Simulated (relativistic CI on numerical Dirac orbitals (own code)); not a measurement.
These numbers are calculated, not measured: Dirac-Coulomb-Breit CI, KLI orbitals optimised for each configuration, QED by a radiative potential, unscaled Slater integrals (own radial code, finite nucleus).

The strongest absorption lines from the ground level of an ion, among the configurations computed and to levels below about 230 eV (vacuum wavelength in nm, gf): 5.5295 (0.036), 5.7255 (0.19), 5.7696 (7.5), 5.7986 (0.3), 6.3534 (0.051), 6.5823 (0.042), 7.4621 (0.59).

(1) Which ion is it?
A. Mt37+
B. Sg34+
C. Lr31+
D. Lr33+

Answers

(1) C. Lr31+ has 72 electrons and the ground level 5s²5p⁶5d⁴ ³P0; the strongest line goes to 5s²5p⁶5d³5f ³D°1. The pattern of lines fixes the number of electrons, and along that sequence the line energies rise steadily with the charge (about as its square where n changes within one kind of shell, about linearly where n is kept but much faster in heavy ions where fine structure, which grows about as Z⁴, sets the gap, and irregularly where shells cross), which fixes Z. Configurations outside the model, such as inner-shell arrays, can give stronger lines. At this charge energies of transitions that change n are usually good to better than 1 %, and those within a shell (Δn = 0) to a few per cent. Terms inside the open d or f shell come out 10 to 20 % too wide with unscaled integrals.

LS names give the leading component of a level, which can be under half, so a name can repeat, a term be missing and a line seem to break the LS rules.

Time and hardware: the calculation behind this took 2.1 s of wall time on one thread of Arm Neoverse V2. The host was shared with other jobs.
